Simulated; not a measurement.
Th56+, configuration [Ar] 3d10 4s2 4p4. Calculated with a radial shooting solver on a logarithmic mesh with Libxc functionals: Dirac Kohn-Sham, LB94 model potential, spin-unpolarised, spherical densities, finite nucleus; open shells fill j = l - 1/2 first; Fermi nuclear charge, rms radius 5.7848 fm.

Spin-orbit splittings of the eigenvalues, e(l+1/2) - e(l-1/2), with zeta = 2 splitting/(2l+1) and mean radii in bohr:

| shell | occ. | splitting (eV) | zeta (eV) | <r> j=l-1/2 | <r> j=l+1/2 |
|---|---|---|---|---|---|
| 2p | 6 | 3467 | 2311 | 0.04728 | 0.05719 |
| 3p | 6 | 820.6 | 547.1 | 0.1406 | 0.1574 |
| 3d | 10 | 171.2 | 68.49 | 0.1355 | 0.1405 |
| 4p | 4 | 280.2 | 186.8 | 0.2931 | 0.3175 |

Cost: the calculation behind this took 0.09 s of wall time on one thread (processor not recorded).
